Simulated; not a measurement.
Results of a calculation; reference values are marked as such.
Spin polarisation of the 6d3 shell in Db. Start: [Rn] 5f14 6d(up 1.5, down 1.5) 7s2; electrons of 6d are moved from spin down to spin up, other shells keep equal spins. Level of theory: scalar-relativistic Kohn-Sham, r2SCAN, spin-polarised, spherical densities, finite nucleus; meta-GGA in the generalised Kohn-Sham scheme; Fermi nuclear charge, rms radius of each element as measured or else 0.836 A^(1/3) + 0.57 fm (a radial shooting solver on a logarithmic mesh with Libxc functionals).

\begin{tabular}{lrrrr}
moment (Bohr magnetons) & E - E(0) (eV) & e(6d up) (eV) & e(6d down) (eV) & 7s down minus up (eV) \\ \hline
0 & 0.000 & -2.880 & -2.880 & 0.000 \\
0.75 & -0.096 & -3.119 & -2.605 & 0.413 \\
1.5 & -0.386 & -3.320 & -2.287 & 0.818 \\
2.25 & -0.874 & -3.485 & -1.904 & 1.218 \\
3 & -1.572 & -3.619 & -1.511 & 1.672 \\
\end{tabular}

At moment 3 the spin-polarisation energy is -1.572 eV and the 6d exchange splitting 2.108 eV, that is 0.703 eV per Bohr magneton; E = -I m^2/4 would give I = 0.699 eV.

Timing: 5 timed runs behind this needed 0.24 to 0.27 s of wall time each (median 0.25 s), on one thread (processor not recorded).
